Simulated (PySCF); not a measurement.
## Telling isomers of C6H5Cl apart by NMR

Rapidly exchanging positions averaged, no solvent model, one conformer, no relativistic terms. GIAO PBE0/pcSseg-1 shieldings; GFN2-xTB structure; PySCF 2.14.

Referencing at the same level of theory: 1H (31.72 ppm) and 13C (186.93 ppm) vs TMS. Where no couplings were computed, multiplicities follow the n + 1 count of equivalent neighbours, and m marks all less simple cases (inequivalent or close neighbours, rings, F or P nearby). Shifts are as computed. Against solution values, carbons near 30 ppm lie about +3 ppm off and those near 130 ppm about +5 ppm; carbons on Cl a further +6 ppm. Of 1211 compounds with measured shifts, 218 miss one by over three times the rms of a fit or turn the order of signals round; such compounds aren't used in these exercises. Carbons bonded to Cl come out too deshielded.

(1) Tabulate the signals of `ClC1=C[C@@H]2C=C[C@H]12`, `Clc1ccccc1`, `ClC=C1C=CC=C1` and their relative energies.

(2) What is the quickest way to tell ClC1=C[C@@H]2C=C[C@H]12 from ClC=C1C=CC=C1?

(3) What is the quickest way to tell Clc1ccccc1 from ClC=C1C=CC=C1?

(4) What is the quickest way to tell ClC1=C[C@@H]2C=C[C@H]12 from Clc1ccccc1?

Results:

(1) 
```tsv
SMILES	carbon types	δC	δH	E rel. (kcal/mol)
ClC1=C[C@@H]2C=C[C@H]12	1×C 5×CH	158.1, 153.6, 153.2, 145.5, 59.7, 47.6	7.02 (m, 1H), 6.88 (m, 1H), 6.47 (d, 1H), 3.95 (m, 1H), 3.90 (m, 1H)	76.5
Clc1ccccc1	1×C 5×CH	146.2, 135.2, 134.9, 131.6	7.62 (m, 2H), 7.60 (m, 2H), 7.47 (m, 1H)	0.0
ClC=C1C=CC=C1	1×C 5×CH	154.8, 144.0, 141.4, 139.5, 128.8, 125.5	6.92 (s, 1H), 6.82 (m, 1H), 6.75 (m, 1H), 6.61 (m, 1H), 6.18 (d, 1H)	35.4
```

Energies are electronic energies at PBE0/pcSseg-1 on these geometries, without zero-point or thermal terms, each for the one conformer computed, which needn't be the lowest.

(2) Both give the same number of carbon signals, with the same numbers of each carbon type, so the positions decide. The first has an allylic sp3 CH at 59.7 ppm, the second an alkene CH at 125.5 ppm. Their most deshielded carbons lie at 158.1 and 154.8 ppm.

(3) Count the carbon signals: 4 against 6. The first has an aromatic carbon bearing chlorine (C) at 146.2 ppm, the second an alkene CH at 144.0 ppm. Their most deshielded carbons lie at 146.2 and 154.8 ppm. In the proton spectra the most deshielded non-exchanging signals are 7.62 (m, 2H) and 6.92 (s, 1H).

(4) Count the carbon signals: 6 against 4. The first has an allylic sp3 CH at 59.7 ppm, the second an aromatic CH at 131.6 ppm. Their most deshielded carbons lie at 158.1 and 146.2 ppm. In the proton spectra the most deshielded non-exchanging signals are 7.02 (m, 1H) and 7.62 (m, 2H).

Cost: 3 timed runs behind this (PBE0/pcSseg-1 NMR shielding; inputs of 12 atoms) needed 12 to 39 s of wall time each, on one thread of Arm Neoverse V1 (where recorded). Some hosts were shared with other jobs.
